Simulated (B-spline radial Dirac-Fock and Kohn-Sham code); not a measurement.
# At⁺: non-radiative channels of the L1 vacancy

System: At⁺ in the configuration [Xe] 4f14 5d10 6s2 6p4.

Input file task.json (cfg lists n, l and occupation; rrms is the nuclear radius in fm):

```json
{"items": [{
  "Z": 85,
  "q": 1,
  "cfg": [[1, 0, 2], [2, 0, 2], [2, 1, 6], [3, 0, 2], [3, 1, 6], [3, 2, 10], [4, 0, 2], [4, 1, 6], [4, 2, 10], [4, 3, 14], [5, 0, 2], [5, 1, 6], [5, 2, 10], [6, 0, 2], [6, 1, 4]],
  "A": 210,
  "rrms": 5.5391,
  "do": ["binding", "quiet", "decay"],
  "holes": ["K", "L1", "L2", "L3", "M1", "M2", "M3", "M4", "M5", "N1", "N2", "N3", "N4", "N5", "N6", "N7"]
}]}
```

Command: `python xray_run.py task.json out`

Level of theory: independent-particle rates on relativistic LDA orbitals of the hole state (multipoles up to L = 3, Coulomb Auger matrix elements, transition energies from Dirac-Fock); a radial finite-basis atomic code. Kinetic energies are configuration averages from the vacuum level; the two-hole energies are estimated from single-hole states.

```
transition  kinetic energy (eV)  width (meV)  share (%)
   L1-L3M4                239.1         3430       25.8
   L1-L3M5                369.3         4350       32.8
   L1-L2N7                458.4          269        2.0
   L1-L3N1               2171.0          252        1.9
   L1-L3N4               2687.9          458        3.4
   L1-L3N5               2717.6          552        4.2
   L1-L3N6               3021.1          347        2.6
   L1-L3N7               3028.0          425        3.2
   L1-M1M3               9670.3          230        1.7
   L1-M4M5              11696.0          307        2.3
```

Coster-Kronig rates are the weakest part of this model and often come out 1.5 to 2.5 times too large. The listed channels hold 80 % of the non-radiative rate. Summed by principal shells, of 13.3 eV in all: LLM 58.6 %, LLN 21.9 %, LMM 10.4 %, LMN 4.3 %, LLO 3.2 %, LMO 0.7 %.

Values without a named source are computed, but for edge energies of neutral atoms, which are taken from tables.
